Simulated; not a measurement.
`C=CCB(Cl)Cl` + `O[SiH](O)[SiH3]` → `C=C[SiH2][SiH](O)O` + `CB(Cl)Cl`  (formal exchange of groups at a C–C bond)

Calculated with an electronic-structure code (gas phase, PBE0-D4/def2-TZVP geometries, no zero-point term in ΔE). CCSD(T)/CBS adds triple-zeta CCSD(T) − MP2 to the extrapolated MP2 energy (def2 sets, frozen cores). This one scheme is used for every species. Functionals use def2-TZVPP. One conformer a species, not always the lowest.

`C=CCB(Cl)Cl`:

```xyz
11

C     1.642    0.523    0.608
C     0.771    0.266   -0.358
C    -0.712    0.477   -0.248
B    -1.376   -0.933   -0.119
Cl   -1.928   -1.539    1.422
Cl   -1.524   -1.976   -1.518
H     2.701    0.331    0.476
H     1.329    0.938    1.561
H     1.123   -0.159   -1.295
H    -1.082    0.976   -1.150
H    -0.943    1.097    0.620
```

`O[SiH](O)[SiH3]`:

```xyz
10

O    -1.964    0.279    0.163
Si   -0.568   -0.570   -0.048
O    -0.087   -1.358    1.316
Si    1.238    0.820   -0.592
H    -1.943    1.022    0.769
H    -0.925   -1.538   -1.117
H    -0.645   -2.067    1.643
H     1.427    1.847    0.471
H     0.970    1.525   -1.875
H     2.497    0.040   -0.731
```

`C=C[SiH2][SiH](O)O`:

```xyz
14

C     1.379   -0.973    1.567
C     0.965   -1.677    0.516
Si   -0.145   -1.009   -0.827
Si   -0.457    1.305   -0.594
O    -1.576    1.691   -1.739
O    -0.927    1.732    0.931
H     2.025   -1.404    2.327
H     1.090    0.063    1.720
H     1.296   -2.712    0.436
H    -1.467   -1.703   -0.781
H     0.447   -1.305   -2.163
H     0.782    2.104   -0.785
H    -1.736    2.621   -1.912
H    -1.677    1.265    1.304
```

`CB(Cl)Cl`:

Cartesian coordinates in Å:
```
C -0.272 0.137 0.693
B 0.254 -0.110 -0.745
Cl 1.617 0.788 -1.379
Cl -0.460 -1.334 -1.774
H 0.280 -0.528 1.370
H -0.090 1.157 1.035
H -1.329 -0.111 0.800
```

```csv
level,ΔE (eV)
ωB97X-V,-0.35
MP2/CBS(def2),-0.35
```

Task: What does CCSD(T)/CBS give? (Estimate.)

Result: The calculation gave: -0.36 eV. The listed levels differ from it by 0.01, 0.01 eV.

Largest T1 diagnostic among the species: 0.013.

CCSD(T)/CBS has its own doubt, a few kJ/mol and more with outer-core shells, so smaller differences from it don't rank the levels.

Wall-clock times of runs on species here (7 to 14 atoms): PBE0-D4/def2-TZVPP single point (4 runs), 1.6 to 3.7 s each on 2 to 4 threads, plus one NVIDIA H100 GPU for one of the runs; wB97X-V/def2-TZVPP single point (4 runs), 3.6 to 9.5 s each on 2 to 4 threads, plus one NVIDIA H100 GPU for one of the runs; PBE0-D4/def2-TZVP relaxation (4 runs), 7 s to 1.7 min each on 2 to 4 threads, plus one NVIDIA H100 GPU for 2 of the runs; PBE0-D4/def2-TZVP vibrational analysis (3 runs), 52 s to 3.2 min each on 2 to 4 threads, plus one NVIDIA H100 GPU for one of the runs. They ran on various AMD EPYC and Arm Neoverse processors. The hosts and some GPUs were shared, and the program was a development build.
